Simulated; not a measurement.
# A rate constant, worked out

An elementary step of SiH4S2O2, singlet (SiH₄S₂O₂ ([OH][Si]([OH])([SH])[SH]) → SiH₂SO₂ ([OH][Si]([OH])[S]) + H₂S (still joined by a long Si–S bond); Si–S, S–H broken or loosened, S–H formed or tightened). The start structure is the reactant molecule, and the electronic barrier above it is 1.543 eV by CCSD(T) at an estimated basis limit (MP2 extrapolated from triple and quadruple zeta, plus CCSD(T) − MP2 in triple zeta). Computed with an electronic-structure code (basis: def2-TZVPP and def2-QZVPP); correlated methods freeze the cores. Extrapolation: Hartree–Fock as exp(−7.88 √X), correlation as X^−2.97. Harmonic wavenumbers at PBE0-D4/def2-TZVP, in cm⁻¹:

Start: 125, 128, 184, 234, 272, 275, 292, 332, 340, 475, 569, 752, 756, 804, 875, 895, 973, 2713, 2714, 3908, 3911.

Saddle: 594i, 132, 195, 209, 266, 288, 293, 346, 376, 450, 597, 616, 824, 852, 949, 990, 1080, 1515, 2712, 3895, 3902.

(1) Work out the transition-state-theory rate constant at 300 K from these numbers alone (harmonic vibrations; rotation, path degeneracy and anharmonicity left out), and the Wigner tunnelling factor. Use 1 cm⁻¹ = 1.2398 × 10⁻⁴ eV and k_B = 8.617 × 10⁻⁵ eV/K.

T1 diagnostic: at most 0.014.

Results:

(1) Zero-point energies, half the sums: start 21527/2 cm⁻¹ = 1.3345 eV; saddle, real modes only, 20487/2 cm⁻¹ = 1.2700 eV.
Barrier with zero-point energy: 1.543 + 1.2700 − 1.3345 = 1.4785 eV.
k_BT = 0.02585 eV, so the barrier is 57.19 k_BT.
Vibrational partition functions from the zero-point level, ln q = −Σ ln(1 − exp(−hν/k_BT)): start 4.150, saddle 3.299.
k = (k_BT/h) exp(ln q‡ − ln q) exp(−E0/k_BT), with log₁₀(k_BT/h in s⁻¹) = 12.80: log₁₀ k = 12.80 + (-0.851 − 57.19)/2.3026 = -12.41, so k ≈ 4 × 10^(-13) s⁻¹.
Wigner factor: 1 + (hν‡/k_BT)²/24 = 1 + (2.85)²/24 = 1.34. A change of 1 kcal/mol (0.043 eV) in the barrier would change k by a factor of 5.4 at this temperature.

Labels in which every atom is bracketed show which atoms are joined, not bond orders.

For scale, one of the runs: CCSD(T)/def2-TZVPP, 244 basis functions, launched by `dft run in.yaml --threads 4 --pin off --events-out ev --progress --plain --max-ram 9574MiB`. Hardware: 4 CPU threads of an Arm Neoverse V1, shared host. Wall time 2.3 min; peak host memory 4.6 GiB.
